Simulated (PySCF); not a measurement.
AcBe: from constants to spectrum

ROHF-CCSD(T) constants of AcBe, doublet, about 0.0 electrons in the 5f shell (Mulliken) (basis Ac ANO-RCC-VDZP, Be ANO-RCC-VDZP; spin-free X2C with a Gaussian nucleus; PySCF 2.14; masses 227.0277 and 9.0122 u):

| Item | Value |
| --- | --- |
| ωe | 267.6 cm⁻¹ |
| ωexe | 4.62 cm⁻¹ |
| Be | 0.20838 cm⁻¹ |
| αe | 0.00312 cm⁻¹ |
| D (centrifugal) | 5.06e-07 cm⁻¹ |
| De to Ac (6d1 7s2) + Be | 0.463 eV |

Give the vibrational terms G(v) and spacings up to v = 3.

G(v) = ωe(v+½) − ωexe(v+½)².

```
v  G(v) (cm⁻¹)  G(v) − G(v−1)  Bv (cm⁻¹)
0          133                    0.2068
1          391            258     0.2037
2          640            249     0.2006
3          880            240     0.1975
```

How well does the Morse estimate ωe²/(4ωexe) reproduce De, and what is D0?

It gives 0.480 eV, 104 % of the computed De. D0 = De − G(0) = 0.463 − 0.016 = 0.447 eV.

Correlated steps freeze 34 core orbitals. Correlated levels converge slowly with the basis: in double zeta they bind strong bonds too weakly, by up to about 1 eV, and carry superposition errors of some tenths. These are scalar-relativistic numbers at best; spin–orbit coupling would shift them, the dissociation energy most. The state is the lowest single determinant that the PBE0 search found; with open d or f shells the true ground state can be another one.
